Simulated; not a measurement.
Ts I, 117 electrons, occupied as [Rn] 5f14 6d10 7s2 7p5 (a chosen configuration; the ground configuration is not known). Calculated with a radial shooting solver on a logarithmic mesh with Libxc functionals: Dirac Kohn-Sham, PBE, spin-unpolarised, spherical densities, finite nucleus; open shells fill j = l - 1/2 first; Fermi nuclear charge, rms radius 6.13 fm (estimated from 0.836 A^(1/3) + 0.57 fm).

Unscreened Slater integrals over Kohn-Sham orbitals (cm^-1). Large and small components are both included.

\begin{tabular}{lr}
integral & value \\ \hline
F0(7p3/2,7p3/2) & 62394 \\
F2(7p3/2,7p3/2) & 33315 \\
F0(7p3/2,7p1/2) & 71752 \\
G2(7p3/2,7p1/2) & 29619 \\
F0(7p3/2,7s1/2) & 74595 \\
G1(7p3/2,7s1/2) & 28668 \\
F0(7p3/2,6d5/2) & 77865 \\
F2(7p3/2,6d5/2) & 24268 \\
G1(7p3/2,6d5/2) & 8717.6 \\
G3(7p3/2,6d5/2) & 7369.1 \\
F0(7p1/2,7p1/2) & 89336 \\
F0(7p1/2,7s1/2) & 95913 \\
G1(7p1/2,7s1/2) & 64605 \\
F0(7p1/2,6d5/2) & 104680 \\
G3(7p1/2,6d5/2) & 24163 \\
F0(7s1/2,7s1/2) & 104560 \\
F0(7s1/2,6d5/2) & 117260 \\
G2(7s1/2,6d5/2) & 40989 \\
F0(6d5/2,6d5/2) & 141570 \\
F2(6d5/2,6d5/2) & 76172 \\
F4(6d5/2,6d5/2) & 51684 \\
\end{tabular}

Time and hardware: the run behind this took 0.29 s (wall time) on one thread (processor not recorded).
